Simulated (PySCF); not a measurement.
A survey of 29Si NMR shifts

Calculated, not measured (PySCF 2.14): shielding tensors at PBE0/pcSseg-1 (GIAO), GFN2-xTB geometry. No solvent model, rapidly exchanging positions averaged, no relativistic terms, a single conformation.

Shieldings were converted by a linear fit to measured shifts: 29Si: δ = 279.94 − 0.822σ (rms 8.9 ppm, 72 shifts, 25.8 ppm with the 6 outliers that the fit left out vs TMS, solution or neat liquid). A few per cent of atoms miss by over 2 rms, more outside the fitted compound classes.

Give the 29Si shifts of `CC(C)CC(=O)[Si@H](N)[SiH3]`, `CNC(=O)[C@@H](C=O)O[SiH3]`, `CC#C[C@@H]1C=CCC[Si@@H]1Cl`, `C=C[Si@@H](O)N(C)CC[SiH3]`, `N#C[SiH2]S[SiH2][SiH2][SiH3]`, `NC[C@H]1C[C@H]([SiH2]O[SiH3])C1`, `C#C[C@H]1[SiH2]CN1C=C`.

Answers


| compound | environment | δ (ppm) |
| --- | --- | --- |
| [CH3:1][CH:2]([CH3:3])[CH2:4][C:5](=[O:6])[Si@H:7]([NH2:8])[SiH3:9] | Si7: silicon bonded to C, N, Si, H | -49.6 |
| [CH3:1][CH:2]([CH3:3])[CH2:4][C:5](=[O:6])[Si@H:7]([NH2:8])[SiH3:9] | Si9: silicon bonded to Si, 3 H | -106.7 |
| CNC(=O)[C@@H](C=O)O[SiH3] | silicon bonded to O, 3 H | -39.8 |
| CC#C[C@@H]1C=CCC[Si@@H]1Cl | silicon bonded to 2 C, Cl, H, in a 6-membered ring | -2.7 |
| [CH2:1]=[CH:2][Si@@H:3]([OH:4])[N:5]([CH3:6])[CH2:7][CH2:8][SiH3:9] | Si3: silicon bonded to C, N, O, H | -28.0 |
| [CH2:1]=[CH:2][Si@@H:3]([OH:4])[N:5]([CH3:6])[CH2:7][CH2:8][SiH3:9] | Si9: silicon bonded to C, 3 H | -69.8 |
| [N:1]#[C:2][SiH2:3][S:4][SiH2:5][SiH2:6][SiH3:7] | Si5: silicon bonded to S, Si, 2 H | -46.5 |
| [N:1]#[C:2][SiH2:3][S:4][SiH2:5][SiH2:6][SiH3:7] | Si3: silicon bonded to C, S, 2 H | -56.6 |
| [N:1]#[C:2][SiH2:3][S:4][SiH2:5][SiH2:6][SiH3:7] | Si7: silicon bonded to Si, 3 H | -102.7 |
| [N:1]#[C:2][SiH2:3][S:4][SiH2:5][SiH2:6][SiH3:7] | Si6: silicon bonded to 2 Si, 2 H | -112.7 |
| [NH2:1][CH2:2][C@H:3]1[CH2:4][C@H:5]([SiH2:6][O:7][SiH3:8])[CH2:9]1 | Si6: silicon bonded to C, O, 2 H | -26.6 |
| [NH2:1][CH2:2][C@H:3]1[CH2:4][C@H:5]([SiH2:6][O:7][SiH3:8])[CH2:9]1 | Si8: silicon bonded to O, 3 H | -43.1 |
| C#C[C@H]1[SiH2]CN1C=C | silicon bonded to 2 C, 2 H, in a 4-membered ring | -37.5 |

Run times: 7 timed runs behind this (PBE0/pcSseg-1 NMR shielding; inputs of 16 to 24 atoms) needed 46 s to 2.3 min of wall time each (median 66 s), on one thread of various Arm Neoverse and Intel Xeon processors. The hosts were shared with other jobs.
